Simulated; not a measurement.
Results of a calculation; reference values are marked as such.
The hassium ion Hs+, [Rn] 5f14 6d5 7s2. Code: a radial shooting solver on a logarithmic mesh with Libxc functionals. Model: non-relativistic Kohn-Sham, exchange-only PBE, spin-polarised, spherical densities, point nucleus. Every spin shell is full or empty, so the densities are truly spherical. Functionals are evaluated on that one density, not self-consistently. Rank these orbital-free kinetic functionals by their error against the exact value of the orbitals, and give that value: Thomas-Fermi, von Weizsacker, TF + vW, TF + vW/9, TF + vW/5, LC94, revAPBEK, Perdew 92, Thakkar, Pearson, LKT, PG1, DePristo-Kress, Ernzerhof.

Answer. Exact: 37551.8 hartree. From best to worst, with 100 (|E| - |E exact|)/|E exact| (equal figures are ties): LC94 +0.04, revAPBEK +0.17, DePristo-Kress -0.19, Ernzerhof -0.44, Perdew 92 -0.62, TF + vW/9 -0.62, Pearson -0.74, Thakkar -0.85, TF + vW/5 +2.22, Thomas-Fermi -4.18, PG1 +11.06, LKT +14.23, TF + vW +27.81, von Weizsacker -68.01.

The calculation behind this took 0.51 s of wall time on one thread (processor not recorded).
